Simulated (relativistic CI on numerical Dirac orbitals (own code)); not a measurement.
**Sensitivity of the levels of No VII to α and to the nuclear radius**

Calculated at this level of theory: Dirac-Coulomb-Breit CI, KLI orbitals optimised for each configuration, derivatives by finite differences, unscaled Slater integrals, QED left out (own radial code, finite nucleus).

Configurations in the expansion (outside the closed core [Xe] 4f14 5d10): 5f¹⁰6s²6p⁶, 5f¹²6s²6p⁴, 5f⁹6s²6p⁶7s, 5f¹²6p⁶, 5f¹¹6s6p⁶. The list is cut by size and lacks configurations that can hold low levels.

With x = (α/α₀)² − 1 an excitation energy changes as ω = ω₀ + qx; K = 2q/ω₀ is the relative enhancement. Terms are leading LS components, so labels can repeat. The field-shift factor is F = δν/δ⟨r²⟩ for the transition from the lowest level.

Lowest level 5f¹⁰6s²6p⁶ ⁵I8.

| Level | ω₀ (cm⁻¹) | q (cm⁻¹) | F (GHz/fm²) |
| --- | --- | --- | --- |
| 5f¹⁰6s²6p⁶ ³G5 | 16273.1 | -1874 | 2.15 |
| 5f¹⁰6s²6p⁶ ⁵I7 | 16396.2 | 15280 | 7.74 |
| 5f¹⁰6s²6p⁶ ³D2 | 19756.6 | -3565 | 2.28 |
| 5f¹⁰6s²6p⁶ ⁵I6 | 20014.6 | 7036 | 5.62 |
| 5f¹⁰6s²6p⁶ ⁵F4 | 26464.3 | 2944 | 5.37 |
| 5f¹⁰6s²6p⁶ ⁵I4 | 28349.7 | 7254 | 7.1 |
| 5f¹⁰6s²6p⁶ ⁵I5 | 28950.4 | 17590 | 10.6 |
| 5f¹⁰6s²6p⁶ ³K8 | 29280.9 | 10800 | 8.62 |
| 5f¹⁰6s²6p⁶ ⁵G6 | 32388.3 | 13970 | 9.81 |
| 5f¹⁰6s²6p⁶ ⁵S2 | 33195.9 | 10680 | 9.1 |
| 5f¹⁰6s²6p⁶ ³G4 | 34026.3 | 7792 | 8.19 |
| 5f¹⁰6s²6p⁶ ⁵F3 | 35108.7 | 14240 | 10.6 |
| 5f¹⁰6s²6p⁶ ³D1 | 36227.6 | 13150 | 10.5 |
| 5f¹⁰6s²6p⁶ ⁵G5 | 37800.7 | 15810 | 11.4 |
| 5f¹⁰6s²6p⁶ ³L9 | 39055.5 | 11360 | 10.6 |
| 5f¹⁰6s²6p⁶ ³F2 | 40512.6 | 7144 | 9.1 |
| 5f¹⁰6s²6p⁶ ³K7 | 40713.8 | 15880 | 12.2 |
| 5f¹⁰6s²6p⁶ ⁵I4 | 42225.7 | 16140 | 12.3 |
| 5f¹⁰6s²6p⁶ ⁵G3 | 43868.2 | 13610 | 11.7 |
| 5f¹⁰6s²6p⁶ ³H6 | 44836.4 | 21980 | 14.7 |
| 5f¹⁰6s²6p⁶ ³M10 | 46197.7 | 11980 | 12 |
| 5f¹⁰6s²6p⁶ ⁵G5 | 47764.7 | 23390 | 15.6 |
| 5f¹⁰6s²6p⁶ ³K6 | 48344.6 | 18190 | 14.2 |

At this charge configurations can still be misplaced by up to about 7 % of their energy. Terms inside the open d or f shell come out 10 to 20 % too wide with unscaled integrals. Levels and lines within the n = 5 or 6 shells can be off by up to 10 % or somewhat more, and those that change n by about 2 %, since core polarisation is missing.

Which transition from the lowest level has the largest |K|?

5f¹⁰6s²6p⁶ ⁵I7 at 16396.2 cm⁻¹, K = 1.86.
